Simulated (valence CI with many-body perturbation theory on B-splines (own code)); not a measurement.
# E1 transitions of Fr⁴⁺

Computed by relativistic CI+MBPT: five valence electrons over a frozen Dirac-Fock core [Xe] 4f14 5d10, radial functions for each j: 11 s, 11 p, 10 d, 8 f, 5 g, 2 h, with the one-electron correlation potential Σ1, the two-electron term Σ2, the three-electron term Σ3, Breit, model QED; selected CI, second order for the rest, scaled by the run's own slope (own B-spline code, finite nucleus).

No measured levels were compared; by estimate levels hold to about 250 cm⁻¹ or 0.2 % of their energy and the worst to 1 %, as in measured heavy ions of charge 2 to 7; those with d or f electrons hold less well. Among the levels kept, up to 2000 cm⁻¹ of a level comes from second order outside the variational space, and about a tenth of that is noise between levels of different J, which matters for small intervals. The list stops below the first excitations out of the core.

Lines 351 to 400 of 598 in falling wavelength, among levels below 311770 cm⁻¹, chosen from the strongest by gf and those to the six lowest levels. Wavelengths and rates use the calculated energies, so an error of 300 cm⁻¹ moves a line at 95.45 nm by 0.29 % and its rate by three times that or more. Electric multipoles are in the length gauge, E1 and E2 with the static RPA response of the core. Weak lines are less certain than strong ones. Lines between different terms over intervals too small for the method are left out, as are lines whose strength nearly cancels. Where a level lies close to another of its J and parity, the split of strength between their lines is uncertain. The highest levels of a list are the least certain.

Levels are named by their leading jj configuration (3d3/2^4 stands for four electrons in 3d with j = 3/2), which in mixed levels can hold well under half, so a name can repeat and another be missing. Letters in brackets count levels of one name in rising energy.

```csv
λ vac (nm),Upper,Lower,A (s⁻¹),S (a.u.)
95.45,(5f5/2 6s 6p1/2^2 6p3/2) J=7/2,(5f5/2 6s^2 6p1/2 6p3/2) J=7/2 [a],1.16e+08,4.00e-01
95.10,(6s^2 6p1/2 6p3/2 7p1/2) J=5/2,(6s^2 6p1/2^2 6d3/2) J=3/2,4.80e+07,1.22e-01
95.10,(5f5/2 6s 6p1/2^2 6p3/2) J=3/2,(5f5/2 6s^2 6p1/2 6p3/2) J=5/2 [a],1.34e+08,2.28e-01
94.79,(5f5/2 6s 6p1/2^2 6p3/2) J=5/2,(5f5/2 6s^2 6p1/2 6p3/2) J=7/2 [a],1.42e+08,3.57e-01
94.71,(6s^2 6p1/2 6p3/2 6f7/2) J=7/2,(6s^2 6p1/2 6p3/2 6d5/2) J=5/2 [b],6.56e+08,2.20e+00
94.60,(6s^2 6p1/2 6p3/2 6d3/2) J=3/2 [b],(6s^2 6p3/2^3) J=3/2,7.44e+06,1.24e-02
94.40,(6s^2 6p3/2^2 7p1/2) J=1/2,(6s^2 6p1/2 6p3/2 6d3/2) J=1/2 [b],3.11e+08,2.58e-01
94.25,(6s^2 6p1/2 6p3/2 6f5/2) J=7/2,(6s^2 6p1/2 6p3/2 6d5/2) J=5/2 [b],4.97e+08,1.64e+00
93.73,(6s 6p1/2^2 6p3/2 6d5/2) J=9/2,(6s^2 6p1/2 6p3/2 6d3/2) J=7/2,1.46e+08,5.93e-01
93.32,(6s 6p1/2^2 6p3/2 6d3/2) J=5/2,(6s^2 6p1/2 6p3/2 6d3/2) J=5/2 [a],9.28e+07,2.23e-01
92.96,(6s^2 6p1/2 6p3/2 7d5/2) J=5/2,(5f7/2 6s^2 6p1/2 6p3/2) J=7/2 [a],1.57e+08,3.73e-01
92.38,(6s^2 6p1/2 6p3/2 6f5/2) J=5/2,(6s^2 6p1/2 6p3/2 6d3/2) J=3/2 [b],1.90e+08,4.45e-01
92.27,(6s^2 6p3/2^2 7p3/2) J=7/2,(6s^2 6p1/2 6p3/2 6d3/2) J=5/2 [b],2.63e+08,8.15e-01
92.19,(6s^2 6p1/2 6p3/2 7d5/2) J=7/2,(5f7/2 6s^2 6p1/2 6p3/2) J=9/2 [a],1.12e+08,3.45e-01
92.06,(6s 6p1/2^2 6p3/2 6d5/2) J=9/2,(6s^2 6p1/2 6p3/2 6d5/2) J=7/2 [a],1.73e+08,6.65e-01
91.95,(6s 6p1/2^2 6p3/2 7s) J=5/2,(6s^2 6p1/2 6p3/2 7s) J=3/2 [a],9.76e+07,2.25e-01
91.42,(5f7/2 6s 6p1/2^2 6p3/2) J=7/2,(5f7/2 6s^2 6p1/2 6p3/2) J=7/2 [a],6.53e+07,1.97e-01
91.36,(6s^2 6p1/2 6p3/2 6d5/2) J=5/2 [b],(6s^2 6p3/2^3) J=3/2,4.22e+06,9.52e-03
91.35,(6s^2 6p1/2 6p3/2 7d3/2) J=7/2,(5f5/2 6s^2 6p1/2 6p3/2) J=9/2,8.99e+07,2.71e-01
91.19,(6s 6p1/2^2 6p3/2 7s) J=5/2,(6s^2 6p1/2 6p3/2 6d3/2) J=3/2 [b],1.95e+08,4.37e-01
91.08,(6s^2 6p1/2 6p3/2 6f5/2) J=3/2,(6s^2 6p1/2 6p3/2 6d3/2) J=3/2 [b],2.66e+08,3.97e-01
90.59,(6s^2 6p1/2^2 6d5/2) J=5/2,(6s^2 6p1/2 6p3/2^2) J=5/2,4.74e+07,1.04e-01
90.39,(6s^2 6p1/2 6p3/2 7d3/2) J=5/2 [a],(5f5/2 6s^2 6p1/2 6p3/2) J=7/2 [a],1.09e+08,2.39e-01
90.34,(6s 6p1/2^2 6p3/2^2) J=1/2,(6s^2 6p1/2 6p3/2^2) J=1/2,1.83e+08,1.34e-01
89.25,(5f7/2 6s^2 6p3/2^2) J=7/2 [b],(6s^2 6p1/2^2 6d5/2) J=5/2,9.42e+07,2.64e-01
89.23,(6s 6p1/2^2 6p3/2 6d5/2) J=7/2,(6s^2 6p1/2 6p3/2 6d3/2) J=5/2 [b],1.56e+08,4.38e-01
88.73,(6s 6p1/2^2 6p3/2 6d5/2) J=5/2,(6s^2 6p1/2 6p3/2 6d5/2) J=5/2 [a],1.04e+08,2.15e-01
88.53,(6s^2 6p1/2 6p3/2 7p3/2) J=5/2 [a],(6s^2 6p1/2^2 6d3/2) J=3/2,4.75e+06,9.76e-03
88.24,(6s^2 6p1/2^2 6f5/2) J=5/2,(6s^2 6p1/2^2 6d5/2) J=5/2,1.42e+08,2.88e-01
88.11,(6s^2 6p1/2^2 8d3/2) J=3/2,(6s^2 6p1/2^2 7p1/2) J=1/2,1.65e+08,2.22e-01
87.96,(6s^2 6p1/2 6p3/2 6f5/2) J=5/2,(6s^2 6p1/2 6p3/2 6d3/2) J=5/2 [b],1.59e+08,3.21e-01
87.74,(6s^2 6p1/2^2 6f7/2) J=7/2,(6s^2 6p1/2^2 6d5/2) J=5/2,2.03e+09,5.43e+00
87.57,(6s^2 6p1/2 6p3/2 7s) J=1/2,(6s^2 6p3/2^3) J=3/2,7.31e+07,4.85e-02
87.13,(6s^2 6p1/2 6p3/2 6f7/2) J=7/2,(6s^2 6p1/2 6p3/2 6d3/2) J=5/2 [b],6.98e+08,1.82e+00
86.75,(6s^2 6p1/2 6p3/2 6f5/2) J=7/2,(6s^2 6p1/2 6p3/2 6d3/2) J=5/2 [b],7.36e+07,1.90e-01
86.60,(5f7/2 6s 6p1/2^2 6p3/2) J=5/2,(5f5/2 6s^2 6p1/2 6p3/2) J=7/2 [a],9.96e+07,1.92e-01
85.79,(6s 6p1/2^2 6p3/2 6d5/2) J=7/2,(6s^2 6p1/2 6p3/2 6d5/2) J=9/2,1.40e+08,3.48e-01
84.92,(6s^2 6p1/2^2 6d5/2) J=5/2,(6s^2 6p1/2 6p3/2^2) J=3/2,1.47e+07,2.67e-02
84.89,(6s^2 6p3/2^2 7p3/2) J=7/2,(6s^2 6p1/2 6p3/2 6d3/2) J=7/2,1.06e+08,2.57e-01
84.55,(6s 6p1/2^2 6p3/2 6d5/2) J=5/2,(6s^2 6p1/2 6p3/2 6d5/2) J=3/2 [a],1.53e+08,2.74e-01
84.50,(5f7/2 6s^2 6p3/2^2) J=5/2,(6s^2 6p1/2^2 6d3/2) J=3/2,3.73e+07,6.66e-02
84.46,(6s 6p1/2 6p3/2^3) J=5/2,(6s^2 6p3/2^3) J=3/2,6.75e+07,1.20e-01
83.57,(6s 6p1/2^2 6p3/2^2) J=3/2,(6s^2 6p1/2 6p3/2^2) J=5/2,3.16e+08,3.65e-01
83.11,(6s^2 6p1/2 6p3/2 7p3/2) J=3/2 [c],(6s^2 6p1/2^2 6d3/2) J=3/2,7.60e+06,8.61e-03
82.09,(6s^2 6p3/2^2 7p3/2) J=5/2,(6s^2 6p1/2 6p3/2 6d5/2) J=3/2 [a],1.44e+08,2.37e-01
81.65,(6s^2 6p1/2 6p3/2 6f7/2) J=7/2,(6s^2 6p1/2 6p3/2 6d5/2) J=5/2 [a],1.21e+09,2.60e+00
81.62,(6s^2 6p1/2 6p3/2 7p3/2) J=5/2 [b],(6s^2 6p1/2^2 6d3/2) J=3/2,2.09e+08,3.37e-01
81.31,(6s^2 6p1/2 6p3/2 6f5/2) J=7/2,(6s^2 6p1/2 6p3/2 6d5/2) J=5/2 [a],1.42e+08,3.02e-01
80.12,(6s^2 6p1/2 6p3/2 6d3/2) J=3/2 [a],(6s^2 6p1/2 6p3/2^2) J=1/2,4.25e+07,4.31e-02
79.97,(6s^2 6p1/2 6p3/2 6f5/2) J=5/2,(6s^2 6p1/2 6p3/2 6d5/2) J=7/2 [a],1.16e+08,1.76e-01
```

Time and hardware: the calculation behind this needed 12 min (wall time) on one thread of Intel Xeon at 2.3 GHz. The host was shared, so the time is rough.
